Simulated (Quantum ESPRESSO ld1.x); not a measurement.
Cf LXXX, configuration [Ar] 3d1.

Calculated with ld1.x of Quantum ESPRESSO 7.5: Dirac Kohn-Sham, PBE, spin-unpolarised, spherical densities, point nucleus; open shells are shared between the two j in proportion to 2j + 1.

Energy parts (eV):
| part | energy |
|---|---|
| total | -688004 |
| kinetic | 927763 |
| electron-nucleus | -1672046 |
| Hartree | 63796 |
| exchange-correlation | -7518 |

Orbitals (lengths in bohr, moments of r in powers of bohr):
| orbital | occ. | eigenvalue (eV) | <1/r> |
|---|---|---|---|
| 1s1/2 | 2 | -142538.089 | 139.0 |
| 2s1/2 | 2 | -32815.000 | 35.89 |
| 2p1/2 | 2 | -31989.700 | 35.64 |
| 2p3/2 | 4 | -26643.204 | 24.73 |
| 3s1/2 | 2 | -12781.810 | 13.71 |
| 3p1/2 | 2 | -12467.164 | 13.57 |
| 3p3/2 | 4 | -11046.919 | 10.58 |
| 3d3/2 | 0.4 | -10657.264 | 10.43 |
| 3d5/2 | 0.6 | -10362.786 | 9.873 |

The highest occupied level is 3d5/2 at -10362.8 eV. The density falls to 0.001 e/bohr^3 at r = 0.44 bohr. For comparison, the ionisation energy in NIST's Atomic Spectra Database is 10740 eV (theoretical). In exact Kohn-Sham theory the highest level is minus the ionisation energy, but local and semilocal functionals leave it too shallow, through self-interaction and a potential that decays too fast; potentials with the right tail come closer.

Beside tabulated values, note that spin-unpolarised runs miss the spin-polarisation part of the exchange energy of open shells.

Cost: the run behind this took 1.2 s of wall time on one thread (processor not recorded).
